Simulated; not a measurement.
Spin states of SnCl2, started from a rough parent molecule geometry. Each multiplicity (1, 3) was relaxed separately from this start (or a copy with other small noise):

```xyz
3

Sn     0.0117    -0.0116     1.0246
Cl     1.1591     1.3841    -0.5348
Cl    -1.1708    -1.3726    -0.4898
```

Charge 0. Energies are electronic, without zero-point terms. Runs at multiplicity 5 are not shown (unconverged, doubtful or too high), so this orders the listed states alone. The multiplicity alone is fixed; the spatial state is the one that the search reached.

**Question.** Which multiplicity is lowest with PBE0/def2-TZVP with def2 ECPs (unrestricted), and by how much?

**Answer.** Singlet < triplet. The singlet lies lowest; the triplet follows 62.5 kcal/mol above it.

```tsv
state	ΔE (kcal/mol)	<S²>	point group	bonding	Hessian
singlet	0.0	0.00	C2v	same bonds, bent, 99°	minimum
triplet	62.5	2.01	C2v	same bonds, bent, 119°	minimum
```

- singlet: distances Sn1–Cl2 2.364 Å, Sn1–Cl3 2.364 Å; angles at Sn1 99°.
- triplet: distances Sn1–Cl2 2.343 Å, Sn1–Cl3 2.343 Å; angles at Sn1 119°.

Spin–orbit coupling is left out, which matters for heavy atoms.
